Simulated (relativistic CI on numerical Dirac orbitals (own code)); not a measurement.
# Slater and spin-orbit integrals, No¹⁹⁺

Method of calculation: Dirac-Coulomb-Breit CI, separate exchange-only KLI orbitals for each configuration, model QED (radiative potential, 1s self-energy scaled to tabulated hydrogen-like ionisation energies), unscaled Slater integrals (own radial code, finite nucleus).

Slater integrals F^k, G^k are unscaled and averaged over j, outside the closed core [Xe] 4f14 5d10; ζ comes from projecting the Hamiltonian with its Breit term on Σ l·s of the shell.

- 5f3.6s2: F^2(5f,5f) = 132910, F^4(5f,5f) = 90046, F^6(5f,5f) = 67520, ζ(5f) = 8187.1 cm⁻¹; <r>(5f) = 0.7735, <r^2>(5f) = 0.6808 (bohr units).
- 5f5: F^2(5f,5f) = 132000, F^4(5f,5f) = 89411, F^6(5f,5f) = 67024, ζ(5f) = 7913.2 cm⁻¹; <r>(5f) = 0.7797, <r^2>(5f) = 0.6914 (bohr units).
- 5f4.6s: F^2(5f,5f) = 132420, F^4(5f,5f) = 89701, F^6(5f,5f) = 67250, ζ(5f) = 8049.6, G^3(5f,6s) = 53473 cm⁻¹; <r>(5f) = 0.7768, <r^2>(5f) = 0.6864, <r>(6s) = 1.007, <r^2>(6s) = 1.123 (bohr units).

Averages of the first 10 configurations, taken without configuration mixing, which lowers the lowest level and can move excited configurations by several eV; other configurations of the list can lie among them:

| Configuration | Parity | States | Average energy above the lowest level (eV) |
| --- | --- | --- | --- |
| 5f3.6s2 | odd | 364 | 9.7 |
| 5f5 | odd | 2002 | 59.9 |
| 5f4.6s | even | 2002 | 33.7 |
| 5f2.6s2.6p | odd | 546 | 42.6 |
| 5f3.6s.6p | even | 4368 | 66.4 |
| 5f2.6s.6p2 | even | 2730 | 101.3 |
| 5f2.6s2.5g | even | 1638 | 155.3 |
| 5f.6s2.6p.6d | even | 840 | 148.1 |
| 5f2.6s2.6d | even | 910 | 112.5 |
| 5f2.6s2.7s | even | 182 | 155.8 |

Run time: the run behind this took 1.6 s (wall time) on one thread of Intel Xeon 6975P-C (Granite Rapids). The host was shared with other jobs.
